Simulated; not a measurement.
Results of a calculation; reference values are marked as such.
Os3+, 73 electrons, occupied as [Kr] 4d10 4f14 5s2 5p5 5d5 6s1 (not the ground configuration). Code: a radial shooting solver on a logarithmic mesh with Libxc functionals. Model: Dirac Kohn-Sham, exchange-only B88, spin-unpolarised, spherical densities, point nucleus; open shells are shared between the two j in proportion to 2j + 1.

Radial electron density D(r) = 4 pi r^2 rho(r):

```
   r/bohr * D(r) (the largest magnitude, 140, reaches the edge; | marks zero)
 0.001394 |     *
  0.00161 |      *
 0.001874 |        *
 0.002165 |          *
  0.00252 |            *
  0.00291 |               *
 0.003388 |                  *
 0.003913 |                     *
 0.004555 |                        *
 0.005303 |                            *
 0.006124 |                                *
  0.00713 |                                   *
 0.008234 |                                      *
 0.009585 |                                        *
  0.01107 |                                          *
  0.01289 |                                          *
  0.01488 |                                         *
  0.01733 |                                       *
  0.02001 |                                      *
   0.0233 |                                     *
   0.0269 |                                      *
  0.03132 |                                        *
  0.03646 |                                             *
  0.04211 |                                                  *
  0.04902 |                                                     *
  0.05661 |                                                      *
  0.06591 |                                                   *
  0.07612 |                                               *
  0.08861 |                                           *
   0.1023 |                                          *
   0.1191 |                                             *
   0.1376 |                                                 *
   0.1602 |                                                 *
   0.1865 |                                            *
   0.2153 |                                   *
   0.2507 |                            *
   0.2895 |                          *
   0.3371 |                             *
   0.3893 |                               *
   0.4532 |                             *
   0.5233 |                        *
   0.6093 |                 *
   0.7036 |           *
   0.8191 |        *
    0.946 |      *
    1.101 |     *
    1.282 |   *
    1.481 |  *
    1.724 | *
    1.991 |*
    2.318 |*
    2.676 *
    3.116 *
    3.598 *
    4.189 *
    4.838 *
    5.632 *
    6.505 *
```

D(r) has 4 maxima, at r = 0.0121, 0.0544, 0.151, 0.399 bohr, and minima at 0.0235, 0.0983, 0.283 bohr, inside which lie 2.02, 11.12, 29.94 electrons.

Time and hardware: the calculation behind this needed 0.17 s (wall time) on one thread of Arm Neoverse V2. The host was shared with other jobs, which can slow a run.
